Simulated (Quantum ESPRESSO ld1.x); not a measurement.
All-electron atom: Po48+ in [Kr]. Method: Dirac Kohn-Sham, BLYP, spin-unpolarised, spherical densities, point nucleus; computed with ld1.x of Quantum ESPRESSO 7.5.

Unscreened Slater integrals over Kohn-Sham orbitals (hartree). Large and small components are both included.

F0(4p3/2,4p3/2): 2.5438
F2(4p3/2,4p3/2): 1.3151
F0(4p3/2,4p1/2): 2.6267
G2(4p3/2,4p1/2): 1.3096
F0(4p3/2,4s1/2): 2.6092
G1(4p3/2,4s1/2): 1.7319
F0(4p3/2,3d5/2): 3.2265
F2(4p3/2,3d5/2): 0.93590
G1(4p3/2,3d5/2): 0.29904
G3(4p3/2,3d5/2): 0.30434
F0(4p3/2,3d3/2): 3.2461
F2(4p3/2,3d3/2): 0.91737
G1(4p3/2,3d3/2): 0.29811
G3(4p3/2,3d3/2): 0.29812
F0(4p1/2,4p1/2): 2.7233
F0(4p1/2,4s1/2): 2.7019
G1(4p1/2,4s1/2): 1.7926
F0(4p1/2,3d5/2): 3.4097
G3(4p1/2,3d5/2): 0.33755
F0(4p1/2,3d3/2): 3.4316
G1(4p1/2,3d3/2): 0.33228
F0(4s1/2,4s1/2): 2.6835
F0(4s1/2,3d5/2): 3.3551
G2(4s1/2,3d5/2): 0.32279
F0(4s1/2,3d3/2): 3.3749
G2(4s1/2,3d3/2): 0.31735
F0(3d5/2,3d5/2): 5.8916
F2(3d5/2,3d5/2): 3.0253
F4(3d5/2,3d5/2): 1.9519
F0(3d5/2,3d3/2): 5.9823
F2(3d5/2,3d3/2): 3.0533
G2(3d5/2,3d3/2): 2.9796
G4(3d5/2,3d3/2): 1.9213
F0(3d3/2,3d3/2): 6.0791
F2(3d3/2,3d3/2): 3.0884

The run behind this took 1.1 s (wall time) on one thread (processor not recorded).
